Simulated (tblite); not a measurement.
All values are computed: GFN2-xTB (tblite) harmonic vibrations without scaling, gas phase. Errors from tens to a few hundred cm⁻¹ against measured bands are possible. Modes of hydrogen on phosphorus and silicon can be 10 to 20 % off. One conformer each. Thermal functions are those of the rigid rotor and harmonic oscillator, without mixing of conformers.

**Question.** Order these by their ideal-gas entropy at 200 K and 1 bar, highest first (cal/(mol K)).
A. `C#C/C=C1C=C\1CC`
B. `CN([SiH2]P)C(C)(C)C`
C. `C/N=C/[C@@H]1COCC[SiH2]1`
D. `[H]/N=C/C(C)(C)[SiH2]C(C)=O`

**Answer.** D (92.7), B (90.4), C (86.3), A (82.3).

```
                     SMILES  atoms  mass (u)  symmetry number  modes under 300 cm⁻¹  ZPE (kcal/mol)  S translation (cal/(mol K))  S rotation  S vibration     S    Cp
[H]/N=C/C(C)(C)[SiH2]C(C)=O     22    143.08                1                    10           110.2                         38.8        28.3         25.6  92.7  35.6
        CN([SiH2]P)C(C)(C)C     24    149.08                1                    10           124.9                         39.0        28.6         22.9  90.4  35.8
   C/N=C/[C@@H]1COCC[SiH2]1     22    143.08                1                     7           111.8                         38.8        28.6         18.8  86.3  30.2
            C#C/C=C1C=C\1CC     16    104.06                1                     7            78.1                         37.9        27.1         17.4  82.3  26.3
```

Entropies and Cp are for 200 K and 1 bar.

Timing: 4 timed runs behind this (GFN2-xTB harmonic vibrations; inputs of 16 to 24 atoms) took 0.72 to 3.7 s of wall time each, on one thread of various Arm Neoverse and Intel Xeon processors. The hosts were shared with other jobs.
